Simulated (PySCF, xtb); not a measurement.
C5H4F2O, SMILES C=C1OC=C(F)[C@H]1F.

GFN2-xTB run with xtb at its own geometry gives an orbital gap of 3.89 eV and a dipole moment of 2.60 D.

Coordinates come from a PBE-D3(BJ)/def2-SVP optimisation. The structure was generated by enumeration; whether it is a known compound was not checked. One conformer was computed; it need not be the lowest.

Question: What does PySCF with PBE/def2-TZVP give? (Estimate from the structure and the level; the computed values follow.)

Answer: gap 3.48 eV (levels -5.61 and -2.13 eV), dipole 1.74 D.
